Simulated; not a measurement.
Gas-phase electronic energies from the program, PBE0-D4/def2-TZVP geometries. CBS: MP2 limit from def2 TZ/QZ plus the TZ coupled-cluster correction, frozen cores. This one scheme is used for every species. DFT in def2-TZVPP. Each species was taken in one conformer, which may not be the lowest.

Reaction (cleavage of the Si–B bond): `B[SiH](O)OC` + H₂S → `CO[SiH](O)S` + BH₃

`B[SiH](O)OC`:

Z-matrix (Å, degrees):
```
Si
O 1 1.651
O 1 1.643 2 113.9
B 1 2.011 2 111.7 3 115.8
H 1 1.488 2 102.6 3 -117.2
H 2 0.959 1 116.7 3 -68.1
C 3 1.410 1 124.8 2 -73.6
H 4 1.198 1 119.9 2 -51.4
H 4 1.196 1 123.4 2 128.8
H 7 1.092 3 108.6 1 -157.6
H 7 1.094 3 110.8 1 83.2
H 7 1.096 3 111.6 1 -37.9
```

H₂S:

```xyz
3

S     0.052   -0.181   -0.590
H     0.680   -0.522    0.545
H    -0.732    0.703    0.045
```

`CO[SiH](O)S`:

```xyz
11

C    -1.294   -0.254   -1.142
O    -0.717    0.419   -0.044
Si    0.876    0.371    0.326
O     1.041    1.299    1.659
S     1.602   -1.587    0.712
H    -0.886    0.108   -2.091
H    -1.125   -1.334   -1.076
H    -2.368   -0.064   -1.129
H     1.688    0.845   -0.820
H     0.349    1.948    1.802
H     0.832   -1.751    1.802
```

BH₃:

```xyz
4

B     0.000    0.000    0.000
H     1.119    0.060    0.410
H    -0.521   -1.062   -0.160
H    -0.598    1.002   -0.250
```

CCSD(T)/CBS gives -91.9 kJ/mol.

Task: Another level gave -94.2 kJ/mol. Which?
A. ωB97X-V/def2-TZVPP
B. MP2/def2-TZVPP
C. PBE/def2-TZVPP
D. ωB97M-V/def2-TZVPP

Result: D. ωB97M-V -94.2, MP2/def2-TZVPP -99.6, PBE -79.8, ωB97X-V -89.4 kJ/mol.

Largest T1 diagnostic among the species: 0.012.

The D4 term adds −4.9 kJ/mol with B3LYP and −2.5 kJ/mol with PBE0; it sums over pairs of atoms, weighted by their polarisabilities, and B3LYP, whose exchange is more repulsive, gets the larger term. From PBE to PBE0 (25 % exact exchange), in def2-TZVPP and without D4, ΔE moves by −6.1 kJ/mol.

B3LYP here is the variant with VWN-RPA as its local correlation; programs differ in this.

CCSD(T)/CBS has its own doubt, a few kJ/mol and more with outer-core shells, so smaller differences from it don't rank the levels.

Wall-clock times of runs on species here (3 to 12 atoms): B97M-V/def2-TZVPP single point (2 runs), 0.55 to 1.1 s each on 2 threads; PBE0-D4/def2-TZVPP single point (4 runs), 0.25 to 3.6 s each on 2 to 4 threads; wB97X-V/def2-TZVPP single point (4 runs), 0.45 to 9 s each on 2 to 4 threads; wB97M-V/def2-TZVPP single point (4 runs), 0.7 to 14 s each on 2 to 4 threads; PBE0-D4/def2-TZVP relaxation (4 runs), 0.6 s to 2.1 min each on 2 to 4 threads; CCSD(T)/def2-TZVPP single point (4 runs), 0.3 s to 3.3 min each on 2 to 4 threads. They ran on Arm Neoverse V1 or Intel Xeon 6975P-C (where recorded). Some hosts were shared with other jobs. The program was a development build.
